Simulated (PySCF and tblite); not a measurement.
The numbers below are computed, except where a source is named.
**Dynamics report: rotation**

System: C₆H₅N₃O, numbered as in [cH:1]1[cH:2][cH:3][n:4](-[c:5]2[n:6][cH:7][n:8][o:9]2)[cH:10]1.

Motion: rotation about the N4–C5 bond (torsion C3–N4–C5–N6 from 0° to 180°, rising). The path came from a restrained scan, a climbing-image band and a saddle search at GFN2-xTB; energies are PBE0/pcSseg-1 + D3(BJ), IEF-PCM acetone//GFN2-xTB, thermal terms GFN2-xTB. Rates follow Eyring's equation with the number of equivalent paths and no tunnelling. Run with tblite and PySCF.

```json
{"point": "start", "symmetry": "Cs", "E(GFN2) kcal/mol": "0.0", "E(DFT) kcal/mol": "0.0", "ZPE change kcal/mol": "0.00", "lowest mode cm⁻¹": "82", "dipole D": "1.74"}
{"point": "saddle", "symmetry": "Cs", "E(GFN2) kcal/mol": "8.5", "E(DFT) kcal/mol": "7.1", "ZPE change kcal/mol": "-0.29", "lowest mode cm⁻¹": "94i", "dipole D": "0.84"}
{"point": "end", "symmetry": "Cs", "E(GFN2) kcal/mol": "0.0", "E(DFT) kcal/mol": "0.0", "ZPE change kcal/mol": "0.00", "lowest mode cm⁻¹": "82", "dipole D": "1.74"}
```

```
Electronic barrier                                      : 7.1 kcal/mol
Barrier with zero-point energy                          : 6.8 kcal/mol
ΔH‡ (298 K)                                             : 6.3 kcal/mol
ΔS‡ (298 K, symmetry apart)                             : -2.9 cal/(mol K)
Paths                                                   : 2 equivalent paths
End point                                               : the same structure with atoms interchanged, or its mirror image
Mean lifetime of the start against this motion at 298 K : 15 ns
Cost                                                    : 59 s on 1 thread of Arm Neoverse V2, shared host (rough), peak memory 0.94 GiB, launched as `OMP_NUM_THREADS=1 python ens_run.py task.json out`
```

| T/K | ΔG‡ kcal/mol | k s⁻¹ |
| --- | --- | --- |
| 200 | 7.0 | 2×10⁵ |
| 250 | 7.1 | 6.7×10⁶ |
| 298 | 7.2 | 6.6×10⁷ |
| 350 | 7.3 | 3.8×10⁸ |
| 400 | 7.5 | 1.4×10⁹ |

ΔG and ΔG‡ leave out symmetry numbers and mirror images; rates count paths: 2 out.
